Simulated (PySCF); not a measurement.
Rigid-rotor lines calculated for a species of formula C5H6Cl3NZr (commonest isotopes; PBE0-D3(BJ)/def2-SVP geometry optimisation, gas phase, def2 core potentials past Kr in PySCF 2.14.0), labelled J(Ka,Kc):

```
     transition     MHz
2(1,2) ← 1(1,1)  2394.4
1(0,1) ← 0(0,0)  1213.7
2(0,2) ← 1(0,1)  2422.8
1(1,1) ← 0(0,0)  1371.9
2(1,1) ← 1(1,0)  2460.5
```

(1) Find the rotational constants.

(2) What moments of inertia, asymmetry and inertial defect follow?

(3) Which dipole components do these lines need?

(4) Where do these fall, and of which type are they? 2(2,0) ← 2(1,1); 2(0,2) ← 1(1,1); 2(1,2) ← 1(0,1); 3(3,0) ← 3(2,1); 3(3,1) ← 3(2,2); 3(3,1) ← 2(2,0); 2(2,1) ← 1(1,0).

(5) Which structure gave them?

## Answers

(1) 1(0,1) ← 0(0,0) is B + C, 2(1,1) ← 1(1,0) is 3B + C and 2(1,2) ← 1(1,1) is B + 3C, so B − C is half the difference of the last two, 33.0 MHz. 1(1,1) ← 0(0,0) is A + C. A = 781.5, B = 623.4, C = 590.3 MHz.

(2) I = 505379 MHz·u·Å² over each constant: Ia = 646.66, Ib = 810.70, Ic = 856.08 u·Å²; κ = (2B − A − C)/(A − C) = -0.654 (asymmetric top); Δ = Ic − Ia − Ib = -601.28 u·Å².

(3) μa and μb (a-type: ΔKa even, ΔKc odd; b-type: both odd). The calculation gives |μa| = 4.22 D, |μb| = 1.55 D, |μc| = 0.00 D.

(4) 
```
     transition   MHz  type  branch
2(2,0) ← 2(1,1)   479     b       Q
3(3,0) ← 3(2,1)   854     b       Q
3(3,1) ← 3(2,2)   876     b       Q
2(0,2) ← 1(1,1)  2265     b       R
2(1,2) ← 1(0,1)  2553     b       R
2(2,1) ← 1(1,0)  2935     b       R
3(3,1) ← 2(2,0)  4513     b       R
```

(5) `N[c-]12->[Zr+]345([Cl])([Cl])([Cl])<-[cH]([cH]->3[cH]->41)[cH]->52` (Zr(C5H4NH2)Cl3), point group Cs. Three constants can't fix a structure by themselves; this is the one that was computed:
```xyz
16
C5H6Cl3NZr angstrom
Zr     0.576    0.002   -1.352
C     -0.895   -0.011    0.697
N     -2.260   -0.024    0.563
C     -0.041   -1.148    0.749
C      1.299   -0.693    0.894
C      1.286    0.715    0.893
C     -0.063    1.143    0.748
H     -2.684    0.818    0.194
H     -2.667   -0.873    0.191
H     -0.367   -2.185    0.707
H      2.183   -1.327    0.961
H      2.157    1.366    0.957
H     -0.409    2.174    0.703
Cl     2.810    0.002   -2.110
Cl    -0.477    1.866   -2.365
Cl    -0.481   -1.859   -2.364
```

The values belong to one conformer (point group Cs). Whether it is a minimum is left open (no frequencies). Constants of a rigid frame at the computed geometry: no zero-point averaging, no centrifugal distortion. A rigid rotor knows nothing of inversion at nitrogen, which can split or shift real lines. Quadrupole hyperfine structure (14N, 35Cl) is left out.

Cost: the PBE0-D3(BJ)/def2-SVP geometry optimisation behind this (16 atoms in its input) needed 11 min on one thread of Intel Xeon Platinum 8488C, with a peak memory of 1.1 GiB. The host was shared with other jobs.
